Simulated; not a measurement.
Relaxations of different proposals for one formula. TiH2(OH)2. Multiplicity 1 throughout.

Method: PBE/def2-TZVP, restricted.

```
                                          start  first stationary point          final structure  point group  ΔE (kcal/mol)
-  --------------------------------------------  ----------------------  -----------------------  -----------  -------------
A  square pyramidal with the centre at the apex                 minimum  same bonds, tetrahedral          C2v            0.0
B                                   tetrahedral                 minimum  same bonds, tetrahedral          C2v            0.0
C                             seesaw, trans H/H                 minimum  same bonds, tetrahedral          C2v            0.0
D                 square planar, trans H/O, H/O                 minimum  same bonds, tetrahedral          C2v            0.0
E         trigonal monopyramidal, O at the apex                 minimum  same bonds, tetrahedral          C2v            0.0
F  square pyramidal with the centre at the apex                 minimum  same bonds, tetrahedral          C2v            0.0
G                 square planar, trans H/O, H/O                 minimum  same bonds, tetrahedral          C2v            0.0
```

ΔE is the electronic energy of the final structure above the lowest one found. Bonds are judged by distance (1.2 times the sum of covalent radii, 1.32 for bridging hydrogen, 1.5 where pieces are held stiffly; atoms across a flat four-ring of two O, N, S or halogen bridges, and doubly bridged s-block atoms, are not joined). These are local relaxations, not a global search.
